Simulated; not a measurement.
## Molecular dynamics of C₃H₇ClSi

Input:

```yaml
crystal:
  periodic: [false, false, false]
  atoms:
    - { symbol: C, position_ang: [-1.442541, -0.584712, 0.428012] }
    - { symbol: C, position_ang: [-0.221593, 0.315743, 0.386174] }
    - { symbol: Si, position_ang: [1.604797, -0.310363, 0.240925] }
    - { symbol: C, position_ang: [0.430728, 0.591927, -0.963219] }
    - { symbol: Cl, position_ang: [0.696346, 2.375678, -1.438472] }
    - { symbol: H, position_ang: [-1.64728, -0.914327, 1.453081] }
    - { symbol: H, position_ang: [-1.302408, -1.481758, -0.188243] }
    - { symbol: H, position_ang: [-2.32867, -0.052973, 0.052769] }
    - { symbol: H, position_ang: [-0.291251, 1.199439, 1.024294] }
    - { symbol: H, position_ang: [2.675736, 0.494636, 0.891519] }
    - { symbol: H, position_ang: [1.880052, -1.754585, -0.028526] }
    - { symbol: H, position_ang: [0.023086, 0.066093, -1.824515] }
basis:
  gaussian: { orbitals: "6-31G" }
hamiltonian:
  xc: r2scan
md:
  timestep: 0.25
  n_steps: 250
  ensemble: nvt_nose_hoover
  temperature: 500.0
  initial_velocities: maxwell_boltzmann
  seed: 727407
  nose_hoover: { tau: 50.0, chain_length: 3 }
  temperature_schedule:
    - { n_steps: 62, end_temperature: 500.0 }
    - { n_steps: 188, end_temperature: 125.0 }
```

Run as:

```bash
$ dft run input.yaml --threads 2 --pin off --max-ram 3072MiB --backend cpu --events-out ev --progress --plain --runs-dir out
```

It starts from a relaxed structure.

Output, in part (step lines, the closing report, with atoms numbered from 0):

```
md step     0: t =     0.00 fs  T =   500.0 K (target 500.0 K)  F+E_penalty+E_count = -23617.64919325 eV  E_kin = 0.646300 eV  conserved = -23617.00289326 eV  (25 SCF iters)
md step     1: t =     0.25 fs  T =   498.4 K (target 500.0 K)  F+E_penalty+E_count = -23617.64711664 eV  E_kin = 0.644228 eV  conserved = -23617.00288878 eV  (30 SCF iters)
md step     2: t =     0.50 fs  T =   493.8 K (target 500.0 K)  F+E_penalty+E_count = -23617.64110218 eV  E_kin = 0.638231 eV  conserved = -23617.00287175 eV  (30 SCF iters)
md step     3: t =     0.75 fs  T =   486.3 K (target 500.0 K)  F+E_penalty+E_count = -23617.63142521 eV  E_kin = 0.628583 eV  conserved = -23617.00284340 eV  (29 SCF iters)
md step     4: t =     1.00 fs  T =   476.4 K (target 500.0 K)  F+E_penalty+E_count = -23617.61854056 eV  E_kin = 0.615737 eV  conserved = -23617.00280586 eV  (29 SCF iters)
md step     5: t =     1.25 fs  T =   464.4 K (target 500.0 K)  F+E_penalty+E_count = -23617.60304939 eV  E_kin = 0.600293 eV  conserved = -23617.00276179 eV  (29 SCF iters)
md step     6: t =     1.50 fs  T =   451.0 K (target 500.0 K)  F+E_penalty+E_count = -23617.58565315 eV  E_kin = 0.582948 eV  conserved = -23617.00271480 eV  (23 SCF iters)
md step     7: t =     1.75 fs  T =   436.7 K (target 500.0 K)  F+E_penalty+E_count = -23617.56709691 eV  E_kin = 0.564445 eV  conserved = -23617.00266879 eV  (23 SCF iters)
[... lines left out ...]
md step   247: t =    61.75 fs  T =   380.9 K (target 132.0 K)  F+E_penalty+E_count = -23617.32247842 eV  E_kin = 0.492339 eV  conserved = -23617.00273392 eV  (30 SCF iters)
md step   248: t =    62.00 fs  T =   376.1 K (target 130.0 K)  F+E_penalty+E_count = -23617.31608381 eV  E_kin = 0.486130 eV  conserved = -23617.00275008 eV  (30 SCF iters)
md step   249: t =    62.25 fs  T =   369.1 K (target 128.0 K)  F+E_penalty+E_count = -23617.30687979 eV  E_kin = 0.477072 eV  conserved = -23617.00275540 eV  (30 SCF iters)
md step   250: t =    62.50 fs  T =   359.8 K (target 126.0 K)  F+E_penalty+E_count = -23617.29479725 eV  E_kin = 0.465099 eV  conserved = -23617.00274844 eV  (26 SCF iters)
Total energy: -23617.29480660 eV, -867.9195757651 hartree
Atom 0 at    -1.337723    -0.766292     0.495069 Å, force     2.031017     1.007545     0.192471 eV/Å
Atom 1 at    -0.353779     0.442355     0.360758 Å, force     0.233539    -0.636107     1.081796 eV/Å
Atom 2 at     1.527943    -0.225871     0.178155 Å, force    -0.406352     0.165524     0.394981 eV/Å
Atom 3 at     0.246680     0.617273    -0.990073 Å, force     0.782787    -0.445548    -0.728327 eV/Å
Atom 4 at     0.819338     2.327463    -1.396941 Å, force    -0.218685     0.417674    -0.255904 eV/Å
Atom 5 at    -1.326010    -1.029517     1.556008 Å, force    -0.559176    -0.190327    -0.065976 eV/Å
Atom 6 at    -0.863739    -1.581098    -0.063629 Å, force    -0.461348    -0.331344    -0.032347 eV/Å
Atom 7 at    -2.298418    -0.523628     0.085187 Å, force    -0.839037     0.002890    -0.078211 eV/Å
Atom 8 at    -0.519155     1.333851     0.996077 Å, force    -0.074710    -0.491027    -0.490850 eV/Å
Atom 9 at     2.694814     0.629180     0.486930 Å, force     0.072264     0.191589     0.083351 eV/Å
Atom 10 at     1.807139    -1.697639     0.306199 Å, force    -0.300964     0.083755    -0.190800 eV/Å
Atom 11 at    -0.150372     0.119900    -1.874272 Å, force    -0.259335     0.225375     0.089817 eV/Å
Dipole moment:    -0.216692    -0.453605     0.178476 e Å
```

The steps, from the saved trajectory:

```csv
time (fs),T (K),potential energy less start (eV),conserved less start (meV/atom)
0,500,0.000,0.00
2,422,0.101,0.02
4,330,0.221,0.02
6,258,0.313,0.02
8,198,0.392,0.03
10,236,0.345,0.02
12,264,0.311,0.02
14,261,0.317,0.02
16,277,0.300,0.02
18,253,0.336,0.02
20,243,0.353,0.03
22,258,0.338,0.01
24,226,0.385,0.03
26,239,0.374,0.02
28,266,0.344,0.02
30,294,0.315,0.03
32,346,0.258,0.01
34,329,0.290,0.02
36,253,0.397,0.02
38,176,0.502,0.03
40,130,0.567,0.03
42,143,0.555,0.03
44,237,0.441,0.02
46,314,0.351,0.02
48,331,0.340,0.02
50,324,0.360,0.02
52,284,0.421,0.03
54,261,0.459,0.04
56,335,0.370,0.02
58,380,0.319,0.02
60,378,0.328,0.03
62,376,0.333,0.01
```

The run went to its last step. The conserved energy stayed within 0.039 meV per atom of its start (net change 0.012 meV per atom), so the integration is sound. The schedule's set-point averaged 250 K over the second half and the system 286 K. A run of 0.062 ps of so small a system gives no equilibrium averages. Limits of this set-up: no polarisation functions.

The same pairs are bonded in the first frame and the last. Pairs count as bonded within 1.25 times the sum of covalent radii (0.12 Å more for H–H).

Last frame:

```xyz
12
Properties=species:S:1:pos:R:3
C -1.338 -0.766 0.495
C -0.354 0.442 0.361
Si 1.528 -0.226 0.178
C 0.247 0.617 -0.990
Cl 0.819 2.328 -1.397
H -1.326 -1.030 1.556
H -0.864 -1.581 -0.064
H -2.298 -0.524 0.085
H -0.519 1.334 0.996
H 2.695 0.629 0.487
H 1.807 -1.698 0.306
H -0.150 0.120 -1.874
```

Time of the run: 24 min on 2 threads of Arm Neoverse N1, on a shared host, peak memory 0.15 GiB.
